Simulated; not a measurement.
Reaction (ligand exchange at a B–C bond): `BC#CC` + `BO` → `BOB` + `C#CC`

Computed with an electronic-structure code on PBE0-D4/def2-TZVP structures; ΔE is electronic, products minus reactants. CCSD(T)/CBS is the MP2 limit (def2-TZVPP, def2-QZVPP) plus CCSD(T) − MP2 in def2-TZVPP, frozen cores. This one scheme is used for every species. Functionals use def2-TZVPP. HSE06 is defined as in plane-wave codes.

`BC#CC`:

```xyz
9

B     0.566   -1.391   -1.752
C     0.194   -0.487   -0.623
C    -0.107    0.247    0.295
C    -0.457    1.116    1.394
H     0.263   -2.547   -1.721
H     1.172   -0.963   -2.689
H     0.253    0.976    2.214
H    -1.453    0.882    1.779
H    -0.431    2.169    1.102
```

`BO`:

Cartesian coordinates in Å:
```
B -0.310 -0.282 0.036
O 0.929 0.217 0.211
H -0.530 -1.360 0.506
H -1.142 0.341 -0.567
H 1.053 1.083 -0.185
```

`BOB`:

Z-matrix (Å, degrees):
```
B
O 1 1.366
H 1 1.196 2 117.4
H 1 1.199 2 119.7 3 180.0
B 2 1.365 1 124.6 3 179.9
H 5 1.199 2 119.7 1 -0.1
H 5 1.196 2 117.4 1 180.0
```

`C#CC`:

```xyz
7

C    -1.151   -0.208   -1.234
C    -0.339   -0.061   -0.363
C     0.643    0.116    0.689
H    -1.872   -0.338   -2.006
H     0.511   -0.632    1.474
H     1.657    0.018    0.295
H     0.551    1.105    1.144
```

(1) Is it downhill or uphill in electronic energy at CCSD(T)/CBS, and by how much? (Best estimate.)

(2) What do these levels give: LDA (SPW92), BLYP-D4, r2SCAN-D4, r2SCAN0-D4, HSE06-D4, BHLYP-D4, PBE, revPBE, r2SCAN, CCSD/def2-SVP, HF/def2-QZVPP, CCSD/CBS(def2)? (Best estimate.)

Largest T1 diagnostic among the species: 0.014.

Answers

(1) The calculation gave: Downhill: ΔE = -50.3 kJ/mol.

(2) The program gave: LDA (SPW92) -31.2, BLYP-D4 -35.6, r2SCAN-D4 -34.9, r2SCAN0-D4 -41.8, HSE06-D4 -36.3, BHLYP-D4 -51.3, PBE -28.3, revPBE -26.8, r2SCAN -35.1, CCSD/def2-SVP -57.5, HF/def2-QZVPP -63.7, CCSD/CBS(def2) -53.4 kJ/mol.

In def2-TZVPP, CCSD(T) changes the Hartree–Fock value by +13.2 kJ/mol (the triples alone add +3.0 kJ/mol) and MP2 changes it by +13.6 kJ/mol. From PBE to PBE0 (25 % exact exchange), in def2-TZVPP and without D4, ΔE moves by −8.6 kJ/mol. Leaving LDA and LC-ωPBE aside and taking each functional with its dispersion term where it has one, the values, not all of them listed here, spread over 23.4 kJ/mol, from BHLYP-D4 to revPBE-D4.

Wall-clock times of runs on species here (5 to 9 atoms): CCSD(T)/def2-SVP single point (4 runs), 0.3 to 1.2 s each on 2 to 4 threads; PBE0-D4/def2-TZVPP single point (4 runs), 0.65 to 5.5 s each on 2 to 4 threads; PBE-D4/def2-TZVPP single point (4 runs), 0.7 to 1.1 s each on 2 to 4 threads; r2SCAN0-D4/def2-TZVPP single point (4 runs), 1.3 to 1.4 s each on 2 to 4 threads; MP2/def2-QZVPP single point, 6 s on 2 threads; CCSD(T)/def2-QZVPP single point (2 runs), 37 to 71 s each on 2 to 4 threads. They ran on various AMD EPYC, Arm Neoverse and Intel Xeon processors (where recorded). Some hosts were shared, and the program was a development build.
